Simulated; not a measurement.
Consider the ligand exchange at the Si–C bond: `O[SiH](Cl)CCl` + CH₃OH → `CO[SiH](O)Cl` + `CCl`.

Computed with an electronic-structure code on PBE0-D4/def2-TZVP structures; ΔE is electronic, products minus reactants. CBS: MP2 limit from def2 TZ/QZ plus the TZ coupled-cluster correction, frozen cores. This one scheme is used for every species. DFT in def2-TZVPP. B3LYP here is the variant with VWN-RPA as its local correlation; programs differ in this. One conformer a species, not always the lowest.

```json
{"level": "PBE-D4", "ΔE (kcal/mol)": "-25.6"}
{"level": "B3LYP-D4", "ΔE (kcal/mol)": "-28.7"}
{"level": "B2PLYP", "ΔE (kcal/mol)": "-29.5"}
{"level": "PBE0", "ΔE (kcal/mol)": "-27.0"}
{"level": "B3LYP", "ΔE (kcal/mol)": "-29.5"}
{"level": "HF/def2-TZVPP", "ΔE (kcal/mol)": "-32.9"}
{"level": "SCS-MP2/def2-TZVPP", "ΔE (kcal/mol)": "-29.3"}
{"level": "CCSD/def2-TZVPP", "ΔE (kcal/mol)": "-29.0"}
```

(1) What does CCSD(T)/CBS give? (An estimate is asked.)

Largest T1 diagnostic among the species: 0.011.

## Answers

(1) Computed: -28.1 kcal/mol. The listed levels differ from it by 2.5, -0.6, -1.4, 1.1, -1.4, -4.8, -1.2, -0.9 kcal/mol.

From PBE to PBE0 (25 % exact exchange), in def2-TZVPP and without D4, ΔE moves by −1.0 kcal/mol. In def2-TZVPP, CCSD(T) changes the Hartree–Fock value by +4.5 kcal/mol (the triples alone add +0.6 kcal/mol) and MP2 changes it by +4.3 kcal/mol. The D4 term adds +0.8 kcal/mol with B3LYP and +0.4 kcal/mol with PBE0; it sums over pairs of atoms, weighted by their polarisabilities, and B3LYP, whose exchange is more repulsive, gets the larger term.

CCSD(T)/CBS has its own doubt, a few kJ/mol and more with outer-core shells, so smaller differences from it don't rank the levels.

Wall times of runs on species here (5 to 10 atoms): PBE-D4/def2-TZVPP single point (4 runs), 1.4 to 3.9 s each on 2 to 4 threads; PBE0-D4/def2-TZVP relaxation (4 runs), 6 to 55 s each on 2 to 4 threads, plus one NVIDIA H100 GPU for one of the runs. They ran on AMD EPYC 7R13 or Arm Neoverse N1 (where recorded). Some hosts and some GPUs were shared with other jobs. The program was a development build.
